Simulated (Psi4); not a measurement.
Psi4 was given this input:
```
memory 2 GB

molecule {
0 1
S     1.75411790   -1.78962887    0.07332880
S     1.52958456   -0.06385551    1.13564303
S     1.91565693    1.61650911    0.04727578
S     0.12771566    2.07563782   -0.95606029
S    -1.36295301    1.78306853    0.41879447
S    -2.36887737    0.11051203   -0.23977795
S    -1.52527058   -1.63948521    0.44497305
S    -0.06997411   -2.09275791   -0.92417688
}

set {
  basis sto-3g
}

energy('scf')
print_variables()
```

Problem. What does this run give for the dipole moment, total energy, number of basis functions, nuclear repulsion energy?

Solution. 
This S8 ring is not in its most stable form, the crown, whose dipole moment vanishes by symmetry.

* **dipole moment**: 0.16 D
* **total energy**: -3145.4472 Eh
* **number of basis functions**: 72
* **nuclear repulsion energy**: 1236.8223 Eh
